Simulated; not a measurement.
The numbers below are computed, except where a source is named.
These are the eigenvalues of the occupied orbitals of an atom or ion with whole-number occupations (eV). Level of theory: Dirac Kohn-Sham, BLYP, spin-unpolarised, spherical densities, finite nucleus; Fermi nuclear charge, rms radius of each element as measured or else 0.836 A^(1/3) + 0.57 fm (a radial shooting solver on a logarithmic mesh with Libxc functionals).

| orbital | eigenvalue |
|---|---|
| 1s1/2 | -130324.5 |
| 2s1/2 | -26317.42 |
| 2p1/2 | -25514.63 |
| 2p3/2 | -20772.38 |
| 3s1/2 | -8152.136 |
| 3p1/2 | -7782.686 |
| 3p3/2 | -6666.065 |
| 3d3/2 | -6083.306 |
| 3d5/2 | -5861.800 |
| 4s1/2 | -3390.499 |
| 4p1/2 | -3221.601 |
| 4p3/2 | -2887.252 |
| 4d3/2 | -2621.985 |
| 4d5/2 | -2557.496 |
| 4f5/2 | -2227.340 |

Which element is it, and in what charge state? The configuration may be excited. Open shells, if any, fill j = l - 1/2 first.

Answer. Z = 96, curium, charge +45: Cm45+ in [Kr] 4d10 4f5. The list shows which subshells hold electrons but not how many an open one holds; the 1s level, -4789.3 hartree, gives Z - s = 97.9 by -(Z - s)^2/2, which with screening and relativity narrows Z to a few neighbours, and the depths of the outer levels then fix element, charge and occupations together.

Run time: the run behind this took 0.15 s of wall time on one thread (processor not recorded).
